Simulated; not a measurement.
Consider the cleavage of the Si–Si bond: `C=C[SiH2][SiH2]F` + `BNC` → `BN(C)[SiH2]F` + `C=C[SiH3]`.

Program: an electronic-structure code. Geometries: PBE0-D4/def2-TZVP. ΔE: electronic, gas phase. CCSD(T)/CBS is the MP2 limit (def2-TZVPP, def2-QZVPP) plus CCSD(T) − MP2 in def2-TZVPP, frozen cores. Functionals use def2-TZVPP. One conformer a species, not always the lowest.

| level | ΔE (kcal/mol) |
| --- | --- |
| ωB97X-V | -14.2 |
| B2PLYP | -14.9 |
| r2SCAN | -13.0 |
| HF/def2-TZVPP | -17.4 |

(1) What does CCSD(T)/CBS give? (Estimate.)

Largest T1 diagnostic among the species: 0.012.

## Answers

(1) Computed: -15.4 kcal/mol. The listed levels differ from it by 1.2, 0.5, 2.4, -2.0 kcal/mol.

The D4 term adds −0.8 kcal/mol with B3LYP and −0.4 kcal/mol with PBE0; it sums over pairs of atoms, weighted by their polarisabilities, and B3LYP, whose exchange is more repulsive, gets the larger term. From PBE to PBE0 (25 % exact exchange), in def2-TZVPP and without D4, ΔE moves by −1.8 kcal/mol.

B3LYP here is the variant with VWN-RPA as its local correlation; programs differ in this.

CCSD(T)/CBS has its own doubt, a few kJ/mol and more with outer-core shells, so smaller differences from it don't rank the levels.

Wall-clock times of runs on species here (9 to 12 atoms): PBE0-D4/def2-TZVPP single point (4 runs), 0.85 to 4.1 s each; CCSD(T)/def2-TZVPP single point (4 runs), 10 s to 4 min each. They ran on 2 to 4 threads of Arm Neoverse V1 or Arm Neoverse V2 (where recorded). Some hosts were shared with other jobs. The program was a development build.
